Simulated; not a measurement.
The numbers below are computed, except where a source is named.
Po23+, 61 electrons, occupied as [Kr] 4d10 4f14 5s1. Code: a radial shooting solver on a logarithmic mesh with Libxc functionals. Model: scalar-relativistic Kohn-Sham, PBEsol, spin-polarised, spherical densities, finite nucleus; open shells are filled with parallel spins first (spin-orbit coupling, left out, can overturn this in heavy ions); Fermi nuclear charge, rms radius 5.5628 fm.

Normalised radial functions P(r) = r R(r), r in bohr:

r	4p down	5s up
0.0022	0.0272	0.1971
0.002865	0.0416	0.2260
0.003731	0.0633	0.2528
0.004819	0.0945	0.2725
0.006275	0.1413	0.2801
0.008171	0.2079	0.2659
0.01056	0.2958	0.2215
0.01374	0.4120	0.1347
0.0179	0.5482	0.0029
0.02312	0.6791	-0.1580
0.0301	0.7688	-0.3234
0.0392	0.7415	-0.4235
0.05063	0.5259	-0.3797
0.06593	0.0686	-0.1371
0.08585	-0.5428	0.2525
0.1109	-1.0241	0.5658
0.1444	-1.0241	0.5262
0.188	-0.3019	-0.0015
0.2429	0.8260	-0.6596
0.3163	1.7243	-0.8337
0.4118	1.7999	-0.1502
0.532	1.2192	0.8815
0.6927	0.5281	1.4448
0.902	0.1376	1.1430
1.165	0.0205	0.5174
1.517	0.0013	0.1197
1.976	0.0000	0.0124

4p down: eigenvalue -1273.8 eV, 2 radial nodes at r = 0.0680, 0.202 bohr, <r> = 0.392 bohr, 90 % of the charge inside 0.565 bohr. 5s up: eigenvalue -676.55 eV, 4 radial nodes at r = 0.0180, 0.0728, 0.188, 0.428 bohr, <r> = 0.731 bohr, 90 % of the charge inside 1.02 bohr.

The run behind this took 0.24 s (wall time) on one thread (processor not recorded).
